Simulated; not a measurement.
Reaction (atomization): `C#C[SiH]Cl`• → 2 C• + Cl• + 2 H• + Si•

Program: an electronic-structure code. Geometries: PBE0-D4/def2-TZVP. ΔE: electronic, gas phase. CBS: MP2 limit from def2 TZ/QZ plus the TZ coupled-cluster correction, frozen cores. This one scheme is used for every species, atoms too. Functionals use def2-TZVPP. Open shells (•) are unrestricted, without spin–orbit coupling. Spin–orbit coupling would lower the free atoms: a little for C, Cl, Si.

CCSD(T)/CBS gives +2264.1 kJ/mol.

(1) Another level gave +2290.8 kJ/mol. Which?
A. LC-ωPBE/def2-TZVPP
B. SCS-MP2/def2-TZVPP
C. B97M-V/def2-TZVPP
D. r2SCAN0-D4/def2-TZVPP

Largest T1 diagnostic among the species: 0.024.

## Answers

(1) C. B97M-V 2290.8, r2SCAN0-D4 2248.3, SCS-MP2/def2-TZVPP 2224.9, LC-ωPBE 2255.9 kJ/mol.

From PBE to PBE0 (25 % exact exchange), in def2-TZVPP and without D4, ΔE moves by −51.7 kJ/mol: exact exchange takes away binding that semilocal exchange gives to molecules. In def2-TZVPP, CCSD(T) changes the Hartree–Fock value by +534.1 kJ/mol (the triples alone add +48.4 kJ/mol) and MP2 changes it by +600.1 kJ/mol; breaking electron pairs costs correlation energy, which Hartree–Fock lacks. At CCSD(T), def2-SVP lies −144.2 kJ/mol from the extrapolated value and def2-TZVPP −68.5 kJ/mol: correlation converges slowly with the basis, and small sets miss more of it in the bonded molecule than in its fragments.

For atomizations the MP2-based limit and the directly extrapolated one differ by several kJ/mol either way, and by 10 to 25 for some Ge, Se and Sn compounds, so smaller differences from it don't rank the levels.

Wall times of runs on species here (6 atoms): PBE0-D4/def2-TZVPP single point, 8.5 s; CCSD(T)/def2-SVP single point, 9.5 s; r2SCAN0-D4/def2-TZVPP single point, 16 s; PBE0-D4/def2-TZVP relaxation, 58 s; PBE0-D4/def2-TZVP vibrational analysis, 2.8 min; CCSD(T)/def2-TZVPP single point, 3.6 min. They ran on 2 threads (processor not recorded). The program was a development build.
